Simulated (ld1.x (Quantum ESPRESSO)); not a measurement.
## americium: TM pseudisation with LDA (PZ), scalar-relativistic reference atom.

Am, norm-conserving Troullier–Martins (Kleinman–Bylander form), made with ld1.x (Quantum ESPRESSO) 7.5 (LDA (PZ), scalar-relativistic). Core [Xe] 4f14 5d10 5f6, reference 6s2 6p6 6d1 7s2 7p0. Waves: 6s (bound): rc 1.95 bohr; 6p (bound): rc 1.70 bohr; 6d (bound): rc 3.45 bohr. Local part: the d channel. Core correction: a·sin(br)/r model core inside 1.00 bohr.

Occupied shells without a wave of their own: 7s. They enter only through the test configuration that unscreens the potential, and ld1.x also counts them in the model core charge.

Poles of the logarithmic derivatives, all-electron (AE) and pseudo (PS). s: poles at 0.6 (AE) and 0.1, 2.8 (PS) Ry. p: poles at -1.8, 1.7 (AE) and -1.8, 1.6 (PS) Ry. d: poles at 0.2, 3.5 (AE) and 0.2, 3.4 (PS) Ry. Test radius 3.77 bohr.

- Cutoffs needed: 55 Ry and 80 Ry (the cutoffs (Ry, on a coarse ladder) from which the occupation-weighted sum of valence levels, in a spherical-Bessel basis at the reference potential, stays within 10 and 1 mRy of its value at 400 Ry)
- Ghost test: no extra level below or beside the all-electron valence levels (s, p, d, f tested) (spherical-Bessel basis up to 400 Ry, 20 bohr box)
- Largest excitation error: -6753 meV (all-electron minus pseudo) for 6s2 6p6 6d0 7s0 7p0, out of 7 test configurations

The potential misses its own reference levels by up to 1.2 eV, so it is not fit for use. ld1.x takes every shell without a wave as core, so the model core holds the 7s electrons as well and exchange and correlation see them twice. This cancels in the reference configuration, but the file is broken for other ones, and its errors say nothing about a proper core correction.

The run behind this needed 3 s on one thread (processor not recorded).
